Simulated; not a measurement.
`C=CCOC=O` + `BN` → `BNCC=C` + `O=CO`  (substitution at a C–O bond)

Gas-phase electronic energies from the program, PBE0-D4/def2-TZVP geometries. CCSD(T)/CBS is the MP2 limit (def2-TZVPP, def2-QZVPP) plus CCSD(T) − MP2 in def2-TZVPP, frozen cores. This one scheme is used for every species. Functionals use def2-TZVPP. B3LYP here is the variant with VWN-RPA as its local correlation; programs differ in this. HSE06 is defined as in plane-wave codes. One conformer a species, not always the lowest.

```
             level  ΔE (kcal/mol)  difference from CCSD(T)/CBS
       LDA (SPW92)           -3.7                         -0.7
            PBE-D4           -3.5                         -0.5
           BLYP-D4           -2.5                          0.5
         r2SCAN-D4           -2.3                          0.7
            B97M-V           -2.1                          0.9
           PBE0-D4           -3.6                         -0.6
          B3LYP-D4           -2.6                          0.4
        r2SCANh-D4           -2.5                          0.5
        r2SCAN0-D4           -2.8                          0.2
          HSE06-D4           -3.6                         -0.6
          BHLYP-D4           -2.4                          0.6
      CAM-B3LYP-D4           -2.3                          0.7
           ωB97X-V           -2.4                          0.6
            B2PLYP           -2.5                          0.5
          PBE-QIDH           -3.5                         -0.5
               PBE           -3.2                         -0.2
            revPBE           -3.2                         -0.2
              BLYP           -2.0                          1.0
            r2SCAN           -2.3                          0.7
              PBE0           -3.4                         -0.4
           r2SCAN0           -2.7                          0.3
             HSE06           -3.4                         -0.4
             BHLYP           -2.1                          0.9
         CAM-B3LYP           -2.1                          0.9
           LC-ωPBE           -3.0                          0.0
RPA@PBE/def2-TZVPP           -2.4                          0.6
       HF/def2-SVP           -2.1                          0.9
      MP2/def2-SVP           -4.5                         -1.5
     CCSD/def2-SVP           -3.7                         -0.7
  CCSD(T)/def2-SVP           -3.7                         -0.7
     HF/def2-TZVPP           -1.5                          1.5
    MP2/def2-TZVPP           -3.6                         -0.6
   CCSD/def2-TZVPP           -2.9                          0.1
CCSD(T)/def2-TZVPP           -2.9                          0.1
     HF/def2-QZVPP           -1.4                          1.6
    MP2/def2-QZVPP           -3.7                         -0.7
SCS-MP2/def2-QZVPP           -3.1                         -0.1
      HF/CBS(def2)           -1.4                          1.6
     MP2/CBS(def2)           -3.7                         -0.7
    CCSD/CBS(def2)           -3.0                          0.0
       CCSD(T)/CBS           -3.0                            0
```

Largest T1 diagnostic among the species: 0.016.

In def2-TZVPP, CCSD(T) changes the Hartree–Fock value by −1.5 kcal/mol (the triples alone add −0.0 kcal/mol) and MP2 changes it by −2.1 kcal/mol. Leaving LDA and LC-ωPBE aside and taking each functional with its dispersion term where it has one, the values, not all of them listed here, spread over 1.8 kcal/mol, from revPBE-D4 to B97M-V.

CCSD(T)/CBS has its own doubt, a few kJ/mol and more with outer-core shells, so smaller differences from it don't rank the levels.

Wall times of runs on species here (5 to 13 atoms): HSE06-D4/def2-TZVPP single point, 0.65 s on 2 threads; PBE0-D4/def2-TZVPP single point (4 runs), 0.65 to 2.7 s each on 2 to 4 threads; CCSD(T)/def2-SVP single point (4 runs), 0.35 to 6 s each on 2 to 4 threads; B3LYP-D4/def2-TZVPP single point (4 runs), 0.8 to 4.6 s each on 2 to 4 threads; PBE0-D4/def2-TZVP relaxation (4 runs), 3.3 to 26 s each on 2 to 4 threads; CCSD(T)/def2-QZVPP single point (2 runs), 18 s to 8 min each on 2 threads. They ran on AMD EPYC or Arm Neoverse V1 (where recorded). Some hosts were shared, and the program was a development build.
